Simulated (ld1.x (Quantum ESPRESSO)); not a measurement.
# plutonium: TM pseudisation with PBE, scalar-relativistic reference atom.

| Item | Value |
| --- | --- |
| Element | Pu (Z = 94) |
| Generator | ld1.x (Quantum ESPRESSO) 7.5 |
| Type | norm-conserving Troullier–Martins (Kleinman–Bylander form) |
| Functional | PBE |
| Relativity | scalar-relativistic |
| Frozen core | [Rn] |
| Valence charge | 8 |
| Reference configuration | 5f5.5 6d0.5 7s2 7p0 |
| Partial waves | 7s (bound): rc 3.50 bohr; 7p (bound, empty): rc 3.75 bohr; 5f (bound): rc 1.35 bohr; 6d (bound): rc 2.90 bohr |
| Local potential | the d channel |
| Core correction | none |

Does the generator finish with these settings?

Yes, a potential is produced and its reference levels are reproduced.

Estimate the cutoffs (Ry, on a coarse ladder) from which the occupation-weighted sum of valence levels, in a spherical-Bessel basis at the reference potential, stays within 10 and 1 mRy of its value at 400 Ry.

120 Ry and 140 Ry.

What does a ghost test show?

Ghost state, extra bound levels that the all-electron valence spectrum of the same l lacks: s at -9.4 eV. A true bound ghost makes a file unfit for plane-wave use. The logarithmic derivative shows an extra or strongly shifted pseudo pole above the reference energy (p near 0.12 Ry).

Which valence shell sets the plane-wave cutoff?

5f: its level needs 140 Ry to come within 1 mRy, against 12 Ry for 6d.

Its largest configuration-test error is +189 meV (5f6 6d0 7s0 7p0). 1 of 7 tests not solved or not reliable. Not counted: 5f5 6d1 7s2 7p0 (pseudo-atom not self-consistent, printed error -402 eV).

Run time: the calculation behind this took 4 s (wall time) on one thread (processor not recorded).
